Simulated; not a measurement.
Reactions of CH$_{8}$O$_{2}$Si$_{2}$ (`C[Si](O)(O)[SiH3]`).

Gas-phase electronic energies from the program, PBE0-D4/def2-TZVP geometries. CBS: MP2 limit from def2 TZ/QZ plus the TZ coupled-cluster correction, frozen cores. This one scheme is used for every species. Functionals use def2-TZVPP. Triplets are unrestricted, without spin–orbit coupling. For Br, Ge outer-core shells are correlated without core-valence functions, which leaves a few kJ/mol of doubt a bond. Scalar relativity is left out up to krypton. Each species was taken in one conformer, which may not be the lowest.

| reaction | PBE-D4 (kJ/mol) | ωB97M-V (kJ/mol) | CCSD(T)/CBS(def2) (kJ/mol) |
| --- | --- | --- | --- |
| `C[Si](O)(O)[SiH3]` + `C=C(F)S` → `C=C(F)S[SiH3]` + `C[SiH](O)O` | -63 | -79 | -76 |
| `C[Si](O)(O)[SiH3]` + `CC(O)O[SiH3]` → `OC([SiH3])O[SiH3]` + `C[Si](C)(O)O` | -10 | -24 | -17 |
| `C[Si](O)(O)[SiH3]` → `C[SiH2][SiH](O)O` | 11 | 12 | 11 |
| `C[Si](O)(O)[SiH3]` → `O[SiH2]C[SiH2]O` | 6 | -12 | -8 |
| `C[Si](O)(O)[SiH3]` + `F[SiH]1[O][GeH2]1` → `F[Si]1([SiH3])[O][GeH2]1` + `C[SiH](O)O` | -21 | -20 | -21 |
| `C[Si](O)(O)[SiH3]` + HBr → `C[Si](O)(O)Br` + SiH₄ | -117 | -137 | -132 |
| `C[Si](O)(O)[SiH3]` → `[CH2]` (triplet) + `O[SiH](O)[SiH3]` | 487 | 485 | 481 |
| `C[Si](O)(O)[SiH3]` → silanol + `C[Si]O` | 206 | 189 | 199 |
| `C[Si](O)(O)[SiH3]` + H₂ → `O[SiH](O)[SiH3]` + CH₄ | -20 | -22 | -22 |
| `C[Si](O)(O)[SiH3]` + `CC(=N)S` → `C/N=C(\C)S` + `O[SiH](O)[SiH3]` | 73 | 76 | 76 |

Largest T1 diagnostic: 0.015, for `F[Si]1([SiH3])[O][GeH2]1`.

Wall times of runs on species here (2 to 13 atoms): PBE-D4/def2-TZVPP single point (22 runs), 0.1 to 5 s each on 2 to 4 threads, plus one NVIDIA H100 GPU for 3 of the runs; PBE0-D4/def2-TZVP vibrational analysis (14 runs), 0.15 s to 3 min each on 2 to 4 threads, plus one NVIDIA H100 GPU for 2 of the runs. They ran on various AMD EPYC and Arm Neoverse processors (where recorded). Some hosts and some GPUs were shared, so the times are rough. The program was a development build.
